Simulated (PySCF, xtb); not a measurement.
diethyl ether cation (C4H10O), SMILES CCOCC (connectivity only; charge and spin as stated), charge +1, multiplicity 2. Other conformers were not sampled.

Harmonic wavenumbers (cm⁻¹) from xtb 6.7.1 with GFN2-xTB at its own minimum, in rising order: 51, 76, 158, 177, 235, 417, 439, 733, 752, 877, 974, 1014, 1038, 1053, 1055, 1056, 1103, 1148, 1179, 1261, 1274, 1303, 1329, 1365, 1370, 1383, 1394, 1422, 1422, 2711, 2716, 2861, 2864, 2986, 2988, 3026, 3029, 3073, 3073.

Problem. What does TPSSh-D3(BJ)/def2-SVP (PySCF) give at its own minimum? (The exact figures need the calculation; the answer reports its results.)

Solution. 63, 67, 219, 251, 267, 420, 456, 727, 796, 839, 848, 887, 906, 975, 1057, 1102, 1143, 1239, 1260, 1309, 1325, 1363, 1372, 1435, 1436, 1460, 1473, 1485, 1496, 3041, 3044, 3054, 3054, 3142, 3145, 3165, 3166, 3193, 3193. Paired by order, the mean absolute difference is 90 cm⁻¹ and the zero-point energies are 80.6 and 84.2 kcal/mol.
